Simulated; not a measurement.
Species: Ge XXVII. Configuration: [He] 2s2 2p2 (the NIST ground configuration). Calculated with a radial shooting solver on a logarithmic mesh with Libxc functionals: scalar-relativistic Kohn-Sham, AM05, spin-polarised, spherical densities, finite nucleus; open shells are filled with parallel spins first; Fermi nuclear charge, rms radius 4.0742 fm.

Radial electron density D(r) = 4 pi r^2 rho(r):

```
   r/bohr * D(r) (the largest magnitude, 37.8, reaches the edge; | marks zero)
 0.004173 |     *
 0.004668 |      *
 0.005179 |        *
 0.005793 |          *
 0.006479 |            *
  0.00719 |              *
 0.008042 |                *
 0.008923 |                   *
 0.009981 |                      *
  0.01116 |                          *
  0.01239 |                             *
  0.01385 |                                 *
  0.01537 |                                     *
   0.0172 |                                         *
  0.01923 |                                             *
  0.02134 |                                                *
  0.02387 |                                                   *
  0.02649 |                                                     *
  0.02963 |                                                      *
  0.03287 |                                                      *
  0.03677 |                                                    *
  0.04113 |                                                  *
  0.04563 |                                              *
  0.05104 |                                         *
  0.05664 |                                     *
  0.06335 |                                *
  0.07085 |                             *
  0.07862 |                          *
  0.08794 |                         *
  0.09758 |                          *
   0.1091 |                           *
   0.1211 |                             *
   0.1355 |                               *
   0.1515 |                                *
   0.1681 |                               *
    0.188 |                            *
   0.2086 |                        *
   0.2334 |                   *
    0.261 |             *
   0.2896 |         *
    0.324 |     *
   0.3595 |  *
   0.4021 |*
   0.4497 |*
    0.499 *
   0.5582 *
   0.6193 *
   0.6927 *
   0.7686 *
```

D(r) has 2 maxima, at r = 0.0306, 0.152 bohr, and minima at 0.0894 bohr, inside which lie 2.23 electrons.

The calculation behind this took 0.12 s on one thread (processor not recorded).
